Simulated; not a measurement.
Question: The mean radii <r> (bohr) of the occupied orbitals of an atom or ion are listed with their occupations. Method: Dirac Kohn-Sham, BLYP, spin-unpolarised, spherical densities, point nucleus; computed with a radial shooting solver on a logarithmic mesh with Libxc functionals.

orbital  occ.       <r>
1s1/2       2  0.009004
2s1/2       2   0.03702
2p1/2       2   0.02852
2p3/2       4   0.04282
3s1/2       2   0.09916
3p1/2       2   0.09169
3p3/2       4    0.1172
3d3/2       4   0.09966
3d5/2       6    0.1064
4s1/2       2    0.2132
4p1/2       2    0.2092
4p3/2       4    0.2553
4d3/2       4    0.2463
4d5/2       6    0.2580
4f5/2       6    0.2369
4f7/2       8    0.2424
5s1/2       2    0.4196
5p1/2       2    0.4263
5p3/2       4    0.5148
5d3/2       4    0.5399
5d5/2       6    0.5649
6s1/2       2    0.8385
6p1/2       2    0.8888
5f5/2       6    0.6351
5f7/2       8    0.6500
6p3/2       4     1.109
6d3/2       4     1.359
6d5/2       6     1.450
7s1/2       2     1.934
7p1/2       1     2.279
7p3/2       2     3.129
7d3/2     0.4     7.753
7d5/2     0.6     8.494

Name the element and its charge. Open shells, if any, are shared by 2j + 1.

Answer: Z = 116, livermorium, charge 0: Lv in [Rn] 5f14 6d10 7s2 7p3 7d1. The 1s radius gives Z: for a bare nucleus <r> = (2 gamma + 1)/(2Z) with gamma = sqrt(1 - (Z/c)^2), 0.0089 bohr for Z = 116, and screening makes it slightly larger (0.009004 here). The occupations add up to 116, and the charge is Z minus that.

The run behind this took 0.36 s of wall time on one thread (processor not recorded).
